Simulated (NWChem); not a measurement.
```json
[
 {"": "A", "SMILES": "S[Te]S", "formula": "H2TeS2", "geometry optimised at": "PBE-D3(BJ)/def2-SVP"},
 {"": "B", "SMILES": "FBCl", "formula": "BHClF", "geometry optimised at": "PBE0/def2-SVP"},
 {"": "C", "SMILES": "[F][AlH][I]", "formula": "AlHIF", "geometry optimised at": "PBE0/def2-SVP"},
 {"": "D", "SMILES": "[NH2][Mg][GeH3]", "formula": "MgGeNH5", "geometry optimised at": "PBE-D3(BJ)/def2-SVP"}
]
```

Task: Rank by vertical ionisation energy (ΔSCF), lowest first, as NWChem gives it at PBE/def2-SVPD; def2 core potentials past Kr. Flexible species stand in one conformer each, which need not be the lowest.

Result: D (8.33 eV), A (8.67 eV), C (10.28 eV), B (12.05 eV)
